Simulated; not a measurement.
Reactions of C₃H₈Cl₂FHfN, SMILES `CC(C)[NH][Hf]([F])([Cl])[Cl]`.

Gas-phase electronic energies from the program, PBE0-D4/def2-TZVP geometries. CCSD(T)/CBS adds triple-zeta CCSD(T) − MP2 to the extrapolated MP2 energy (def2 sets, frozen cores). This one scheme is used for every species. DFT in def2-TZVPP. Elements past krypton have def2 core potentials. For Hf, In outer-core shells are correlated without core-valence functions, which leaves a few kJ/mol of doubt a bond. One conformer a species, not always the lowest.

```tsv
reaction	CCSD(T)/CBS(def2) (kJ/mol)
`CC(C)[NH][Hf]([F])([Cl])[Cl]` + CH₃OH → `[OH][Hf]([F])([Cl])[Cl]` + `CNC(C)C`	-81
`CC(C)[NH][Hf]([F])([Cl])[Cl]` + `ClC1=C[SiH2]1` → `CC(C)[NH][Hf]([Cl])([Cl])[Cl]` + `FC1=C[SiH2]1`	?
`CC(C)[NH][Hf]([F])([Cl])[Cl]` + `OB(O)F` → `CC(C)OB(O)F` + `[NH2][Hf]([F])([Cl])[Cl]`	?
`CC(C)[NH][Hf]([F])([Cl])[Cl]` + `OBS` → `CC(C)OBS` + `[NH2][Hf]([F])([Cl])[Cl]`	7
`CC(C)[NH][Hf]([F])([Cl])[Cl]` + `[NH2][InH][Cl]` → `[NH2][Hf]([F])([Cl])[Cl]` + `CC(C)[NH][InH][Cl]`	3
`CC(C)[NH][Hf]([F])([Cl])[Cl]` + `CCl` → `[F][Hf]([Cl])([Cl])[Cl]` + `CNC(C)C`	-68
```

(1) Fill in the missing values. (An estimate is asked.)

Largest T1 diagnostic: 0.015, for `[OH][Hf]([F])([Cl])[Cl]`.

## Answers

(1) The calculation gave: `CC(C)[NH][Hf]([F])([Cl])[Cl]` + `ClC1=C[SiH2]1` → `CC(C)[NH][Hf]([Cl])([Cl])[Cl]` + `FC1=C[SiH2]1`: +44.5 kJ/mol; `CC(C)[NH][Hf]([F])([Cl])[Cl]` + `OB(O)F` → `CC(C)OB(O)F` + `[NH2][Hf]([F])([Cl])[Cl]`: +13.8 kJ/mol.

Wall-clock times of runs on species here (5 to 16 atoms): PBE0-D4/def2-TZVPP single point (16 runs), 0.85 to 25 s each on 2 to 5 threads, plus one NVIDIA H100 GPU for 5 of the runs; PBE0-D4/def2-TZVP vibrational analysis (13 runs), 16 s to 3.8 min each on 2 to 5 threads, plus one NVIDIA H100 GPU for 2 of the runs. They ran on various AMD EPYC, Arm Neoverse and Intel Xeon processors (where recorded). Some hosts and some GPUs were shared with other jobs. The program was a development build.
